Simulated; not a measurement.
Ionisation ladder of selenium, from Se I to Se X. Each ion is in the ground configuration listed by NIST, and IE = E(next ion) - E(this ion). Method: Dirac Kohn-Sham, PBE, spin-unpolarised, spherical densities, point nucleus; open shells fill j = l - 1/2 first; computed with a radial shooting solver on a logarithmic mesh with Libxc functionals.

species      configuration  E (hartree)  IE, Delta-SCF (eV)  -e(HOMO) (eV)   HOMO  <r> HOMO (bohr)  IE, NIST (eV)       kind  error (eV)
Se I     [Ar] 3d10 4s2 4p4  -2430.12024              10.657          6.346  4p3/2             2.32          9.752       exp.      +0.905
Se II    [Ar] 3d10 4s2 4p3  -2429.72860              20.110         15.192  4p3/2             2.14          21.20       exp.      -1.086
Se III   [Ar] 3d10 4s2 4p2  -2428.98957              31.166         25.708  4p1/2             1.97          31.70       exp.      -0.531
Se IV    [Ar] 3d10 4s2 4p1  -2427.84425              42.586         36.757  4p1/2             1.87         42.947       exp.      -0.361
Se V         [Ar] 3d10 4s2  -2426.27924              68.571         61.714  4s1/2             1.59           68.3  semi-emp.      +0.271
Se VI        [Ar] 3d10 4s1  -2423.75931              82.668         75.518  4s1/2             1.54          81.83       exp.      +0.838
Se VII           [Ar] 3d10  -2420.72132              155.27         139.50  3d5/2            0.616         155.33       exp.        -0.1
Se VIII           [Ar] 3d9  -2415.01519              188.17         171.39  3d5/2            0.594            184     theory        +4.2
Se IX             [Ar] 3d8  -2408.10002              223.02         205.28  3d5/2            0.574            219     theory        +4.0
Se X              [Ar] 3d7  -2399.90417              259.73         241.07  3d5/2            0.556            255     theory        +4.7

Reference values: NIST Atomic Spectra Database (exp. = measured, semi-emp. = semi-empirical, theory = theoretical value adopted there). Errors are taken from the NIST values before rounding. The ionisation energy per charge of the ion left behind rises most, in proportion, at Se VII ([Ar] 3d10), from 13.778 to 22.182 eV. Against the entries that are not theoretical the mean signed error is +0.4 % and the largest +9.3 %. Spin polarisation and multiplet splitting are left out, so open shells lie too high by an amount that depends on their filling.

Beside tabulated values, note that spin-unpolarised runs miss the spin-polarisation part of the exchange energy of open shells.

Timing: 11 timed runs behind this needed 0.08 to 3.1 s of wall time each (median 0.09 s), on one thread (processor not recorded).
